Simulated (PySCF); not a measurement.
**Field gradients at the hydrogen positions**

C₆H₁₁P₃.
SMILES with atom numbers: `[PH2:1][CH2:2]/[P:3]=[P:4]\[C:5]1=[CH:6][CH2:7][CH2:8][CH2:9]1` (hydrogens: H10, H11 on P1; H12, H13 on C2; H14 on C6; H15, H16 on C7; H17, H18 on C8; H19, H20 on C9)

Geometry (PBE0-D3(BJ)/def2-SVP, Å), atoms numbered from 1 in this order:
```
atom  x, y, z in Å
P1     2.5344    1.5716   -0.1548
C2     2.3109   -0.0251    0.7898
P3     2.6014   -1.5371   -0.2342
P4     0.8174   -2.2089   -0.9586
C5    -0.4688   -1.0917   -0.3261
C6    -0.9954   -1.0594    0.9119
C7    -2.1554   -0.1076    1.0030
C8    -2.0061    0.7324   -0.2742
C9    -1.2314   -0.1634   -1.2520
H10    1.6782    1.2489   -1.2522
H11    3.7161    1.2033   -0.8733
H12    1.3071   -0.0011    1.2404
H13    3.0530   -0.0171    1.6053
H14   -0.6708   -1.6932    1.7421
H15   -3.1063   -0.6741    1.0163
H16   -2.1473    0.5006    1.9221
H17   -1.3978    1.6234   -0.0486
H18   -2.9655    1.0858   -0.6792
H19   -0.5755    0.4046   -1.9308
H20   -1.9056   -0.7580   -1.8961
```

Level: PBE0/pcSseg-1 (PySCF, non-relativistic); Q(2H) = 0.00286 b; rigid geometry, the same for H and D, with no vibrational averaging.

Problem. Rank these positions by the coupling χzz of a deuteron there, largest first.
A. H14 (vinylic hydrogen)
B. H11 (P–H hydrogen)
C. H12 (methylene hydrogen)
D. H15 (methylene hydrogen)

Solution. A (205 kHz), C (193 kHz), D (188 kHz), B (110 kHz).

Problem. Tabulate Vzz, the asymmetry η and χzz = 234.96 MHz × Q × Vzz for every hydrogen position.

Solution. 
```tsv
atom	bonded to	bond length (Å)	Vzz (au)	η	χzz (kHz)
H10	P1	1.429	0.1670	0.09	112
H11	P1	1.431	0.1642	0.10	110
H12	C2	1.101	0.2868	0.03	193
H13	C2	1.103	0.2895	0.03	195
H14	C6	1.094	0.3045	0.05	205
H15	C7	1.107	0.2803	0.01	188
H16	C7	1.102	0.2880	0.02	194
H17	C8	1.102	0.2854	0.02	192
H18	C8	1.100	0.2924	0.01	196
H19	C9	1.102	0.2881	0.02	194
H20	C9	1.106	0.2812	0.02	189
```

Problem. Average by the element that carries the hydrogen.

Solution. on P: 111 kHz over 2 positions, mean bond length 1.430 Å; on C: 194 kHz over 9 positions, mean bond length 1.102 Å.

Problem. How does χzz go with the bond length over the 9 C–H bonds?

Solution. A straight-line fit has a slope of -12.2 kHz for each 0.01 Å, with a correlation coefficient of -0.96, over lengths from 1.094 to 1.107 Å. The longer bonds have the smaller couplings here.

Problem. Give the 2H NMR doublet splittings at H10 for a magnetic field along the z, y and x axes of the gradient: 3χ/2, 3χ(1 + η)/4, 3χ(1 − η)/4.

Solution. With |χ| = 112.2 kHz and η = 0.089: 168, 92 and 77 kHz, to first order and without motion.

Geometry: PBE0-D3(BJ)/def2-SVP, one conformer, isolated molecule. With a basis this small, the couplings can be 20 % off.

Run time: the PBE0/pcSseg-1 NMR shielding run behind this (20 atoms in its input) took 82 s on one thread (processor not recorded).
